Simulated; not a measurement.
The numbers below are computed, except where a source is named.
Po III, 82 electrons, occupied as [Hg] 6p(1/2: 1, 3/2: 1).

Code: a radial shooting solver on a logarithmic mesh with Libxc functionals. Model: Dirac Kohn-Sham, relativistic LDA (MacDonald-Vosko exchange, VWN5 correlation), spin-unpolarised, spherical densities, finite nucleus; Fermi nuclear charge, rms radius 5.5628 fm.

Energy parts (Ry):
part                        energy
total                  -44358.7004
kinetic                 51825.1835
electron-nucleus      -112407.4460
Hartree                 16914.8329
exchange-correlation     -691.2708

Orbitals (lengths in bohr, moments of r in powers of bohr; <r^-3> diverges for s and p1/2; r(max) is where P^2 peaks):
1s1/2: occ. 2; eigenvalue (Ry) -6788.562; r(max) 0.009533
2s1/2: occ. 2; eigenvalue (Ry) -1226.679; r(max) 0.05574
2p1/2: occ. 2; eigenvalue (Ry) -1180.565; r(max) 0.04059
2p3/2: occ. 4; eigenvalue (Ry) -1002.633; r(max) 0.04850; <r^-3> 25230
3s1/2: occ. 2; eigenvalue (Ry) -298.8778; r(max) 0.1568
3p1/2: occ. 2; eigenvalue (Ry) -277.7457; r(max) 0.1457
3p3/2: occ. 4; eigenvalue (Ry) -237.7240; r(max) 0.1617; <r^-3> 6020
3d3/2: occ. 4; eigenvalue (Ry) -202.8201; r(max) 0.1251; <r^-3> 1063
3d5/2: occ. 6; eigenvalue (Ry) -194.3144; r(max) 0.1294; <r^-3> 859.4
4s1/2: occ. 2; eigenvalue (Ry) -70.46769; r(max) 0.3512
4p1/2: occ. 2; eigenvalue (Ry) -61.18669; r(max) 0.3481
4p3/2: occ. 4; eigenvalue (Ry) -51.23286; r(max) 0.3802; <r^-3> 1504
4d3/2: occ. 4; eigenvalue (Ry) -36.04376; r(max) 0.3701; <r^-3> 243.0
4d5/2: occ. 6; eigenvalue (Ry) -34.17548; r(max) 0.3798; <r^-3> 191.6
4f5/2: occ. 6; eigenvalue (Ry) -14.32483; r(max) 0.3320; <r^-3> 43.52
4f7/2: occ. 8; eigenvalue (Ry) -13.88567; r(max) 0.3365; <r^-3> 41.15
5s1/2: occ. 2; eigenvalue (Ry) -13.87008; r(max) 0.7554
5p1/2: occ. 2; eigenvalue (Ry) -10.57946; r(max) 0.7875
5p3/2: occ. 4; eigenvalue (Ry) -8.58654; r(max) 0.8629; <r^-3> 297.4
5d3/2: occ. 4; eigenvalue (Ry) -3.92520; r(max) 0.9819; <r^-3> 34.04
5d5/2: occ. 6; eigenvalue (Ry) -3.66980; r(max) 1.011; <r^-3> 26.20
6s1/2: occ. 2; eigenvalue (Ry) -2.49637; r(max) 1.766
6p1/2: occ. 1; eigenvalue (Ry) -1.74083; r(max) 2.011
6p3/2: occ. 1; eigenvalue (Ry) -1.50355; r(max) 2.240; <r^-3> 35.00

The highest occupied level is 6p3/2 at -20.457 eV. The density falls to 0.001 e/bohr^3 at r = 3.99 bohr. For comparison, the ionisation energy in NIST's Atomic Spectra Database is 27 eV (semi-empirical). In exact Kohn-Sham theory the highest level is minus the ionisation energy, but local and semilocal functionals leave it too shallow, through self-interaction and a potential that decays too fast; potentials with the right tail come closer. Summed over all electrons, <r^2> = 52.04 bohr^2, which gives a Langevin (diamagnetic) susceptibility term of -41.2 x 10^-6 cm^3/mol. The electron density at the nucleus is 3.164e+06 e/bohr^3.

Beside tabulated values, note that spin-unpolarised runs miss the spin-polarisation part of the exchange energy of open shells.

Run time: the run behind this needed 0.24 s on one thread (processor not recorded).
